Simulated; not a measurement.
Reactions of `N[CH]([SiH3])[SbH2]`.

Computed with an electronic-structure code on PBE0-D4/def2-TZVP structures; ΔE is electronic, products minus reactants. CCSD(T)/CBS is the MP2 limit (def2-TZVPP, def2-QZVPP) plus CCSD(T) − MP2 in def2-TZVPP, frozen cores. This one scheme is used for every species, atoms too. DFT in def2-TZVPP. Open shells (•) are unrestricted, without spin–orbit coupling. Spin–orbit coupling would lower the free atoms: a little for C, Si. def2 core potentials past Kr. For Sb outer-core shells are correlated without core-valence functions, so the limit isn't a true one: a few kJ/mol of doubt a bond, and 10 to 20 or more in all where bonds break to atoms. Each species was taken in one conformer, which may not be the lowest.

| reaction | B2PLYP (eV) | ωB97M-V (eV) | CCSD/CBS(def2) (eV) | PBE-D4 (eV) | CCSD(T)/CBS(def2) (eV) |
| --- | --- | --- | --- | --- | --- |
| `N[CH]([SiH3])[SbH2]` → `[CH3][Sb]([NH2])[SiH3]` | -1.18 | -1.10 | -1.19 | -1.16 | -1.19 |
| `N[CH]([SiH3])[SbH2]` → C• + 8 H• + N• + Sb• + Si• | 37.05 | 37.64 | 37.13 | 37.97 | 37.69 |
| `N[CH]([SiH3])[SbH2]` + H₂ → `[SiH3][CH2][SbH2]` + NH₃ | -1.33 | -1.28 | -1.34 | -1.17 | -1.29 |
| `N[CH]([SiH3])[SbH2]` + silanol → `[SiH3][O][SbH2]` + `NC[SiH3]` | -0.40 | -0.35 | -0.34 | -0.25 | -0.29 |
| `N[CH]([SiH3])[SbH2]` + `C=NCO` → `C=NC[O][SbH2]` + `NC[SiH3]` | -0.32 | -0.28 | -0.27 | -0.24 | -0.25 |
| `N[CH]([SiH3])[SbH2]` + H₂S → `NC([SiH3])S` + stibine | 0.12 | 0.10 | 0.18 | 0.13 | 0.20 |

Largest T1 diagnostic: 0.014, for `C=NC[O][SbH2]`.

Wall-clock times of runs on species here (2 to 12 atoms): PBE-D4/def2-TZVPP single point (13 runs), 0.1 to 3.8 s each; CCSD(T)/def2-TZVPP single point (13 runs), 0.1 s to 4.8 min each. They ran on 2 to 4 threads of various AMD EPYC and Arm Neoverse processors (where recorded). Some hosts were shared, so the times are rough. The program was a development build.
